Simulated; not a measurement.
Results of a calculation; reference values are marked as such.
Db2+, 103 electrons, occupied as [Hg] 5f14 6p5.75 6d2 7s1 7p0.25 (fractional occupations, a model configuration). Code: a radial shooting solver on a logarithmic mesh with Libxc functionals. Model: scalar-relativistic Kohn-Sham, LDA (Slater exchange, Perdew-Wang correlation), spin-polarised, spherical densities, finite nucleus; open shells are filled with parallel spins first (spin-orbit coupling, left out, can overturn this in heavy ions); Fermi nuclear charge, rms radius 5.96 fm (estimated from 0.836 A^(1/3) + 0.57 fm).

Normalised radial functions P(r) = r R(r), r in bohr:

r           6d up  6d down
0.002368   0.0002   0.0002
0.003796   0.0005   0.0005
0.006135   0.0018   0.0018
0.009914   0.0058   0.0059
0.01602    0.0180   0.0184
0.02589    0.0497   0.0507
0.04185    0.1110   0.1131
0.06762    0.1670   0.1702
0.1084     0.0863   0.0879
0.1752    -0.1688  -0.1721
0.2831    -0.1431  -0.1456
0.4576     0.2899   0.2955
0.7395     0.1359   0.1363
1.195     -0.5425  -0.5538
1.931     -0.7513  -0.7490
3.096     -0.4228  -0.4164
5.004     -0.0875  -0.0940
8.087     -0.0040  -0.0053

6d up: eigenvalue -20.703 eV, 3 radial nodes at r = 0.129, 0.335, 0.818 bohr, <r> = 2.12 bohr, 90 % of the charge inside 3.19 bohr. 6d down (empty): eigenvalue -18.784 eV, 3 radial nodes at r = 0.129, 0.334, 0.816 bohr, <r> = 2.12 bohr, 90 % of the charge inside 3.20 bohr.

Time and hardware: the run behind this needed 0.42 s on one thread (processor not recorded).
